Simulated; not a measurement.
`C=C[CH2][GaH][Cl]` + H₂ → `C=C[CH2][GaH2]` + HCl at 600 K and 1 bar (hydrogenolysis of a Ga–Cl bond).

Computed with an electronic-structure code on PBE0-D4/def2-TZVP structures; ΔE is electronic, products minus reactants. CCSD(T)/CBS adds triple-zeta CCSD(T) − MP2 to the extrapolated MP2 energy (def2 sets, frozen cores). This one scheme is used for every species. For Ga outer-core shells are correlated without core-valence functions, which leaves a few kJ/mol of doubt a bond. Scalar relativity is left out up to krypton. One conformer a species, not always the lowest.

| species | CCSD(T)/CBS energy (Eh) | H − E (kJ/mol) | S (J/(mol·K)) |
| --- | --- | --- | --- |
| `C=C[CH2][GaH][Cl]` | -2501.51881 | 268.5 | 468.2 |
| H₂ | -1.17544 | 43.9 | 150.8 |
| `C=C[CH2][GaH2]` | -2042.27122 | 276.4 | 406.3 |
| HCl | -460.38127 | 35.4 | 207.2 |

H − E and S are ideal-gas, rigid-rotor, harmonic terms from PBE0-D4/def2-TZVP, for one conformer and one mirror image of each species. For small species the MP2-based limit differs from directly extrapolated CCSD(T) by up to some mEh (0.8 for H₂); such offsets cancel only in part. 1 Eh = 2625.50 kJ/mol, R = 8.31446 J/(mol·K).

**Question.** By hand: ΔE, ΔH, ΔS and ΔG.

**Answer.** ΔE = (-2042.27122) + (-460.38127) − (-2501.51881) − (-1.17544) = 0.04176 Eh = 109.6 kJ/mol. Δ(H − E) = 276.4 + 35.4 − 268.5 − 43.9 = -0.6, so ΔH = 109.0 kJ/mol. ΔS = 406.3 + 207.2 − 468.2 − 150.8 = -5.5 J/(mol·K). ΔG = 109.0 − 600 × (-5.5)/1000 = 112.3 kJ/mol.

**Question.** By hand: the equilibrium constant, and the temperature at which ΔG would vanish if ΔH and ΔS stayed fixed.

**Answer.** log₁₀ K = −ΔG/(RT ln 10) = -9.8. ΔH and −TΔS have one sign here, so there is no such temperature.

The number of gas molecules stays the same, so ΔS is small and ΔH decides. A doubt of 5 kJ/mol in ΔE shifts log₁₀ K by 0.4 here. Other conformers and mirror images would add mixing entropy, several J/(mol·K) or more a flexible species. Modes under 60 cm⁻¹, often nearly free rotors, make the harmonic entropy too high. These are equilibria of isolated gas molecules and say nothing of rates. Largest T1 diagnostic: 0.013 (customary marks: 0.02 for closed shells, 0.045 for open ones).

ΔS is within the doubt of such terms, so its sign, and with it that verdict, could turn.

Wall-clock times of runs on species here (2 to 11 atoms): PBE0-D4/def2-TZVP relaxation (4 runs), 0.15 to 67 s each; PBE0-D4/def2-TZVP vibrational analysis (4 runs), 0.15 s to 3.9 min each. They ran on 2 to 4 threads of Arm Neoverse V1 or Arm Neoverse V2 (where recorded). Some hosts were shared with other jobs. The program was a development build.
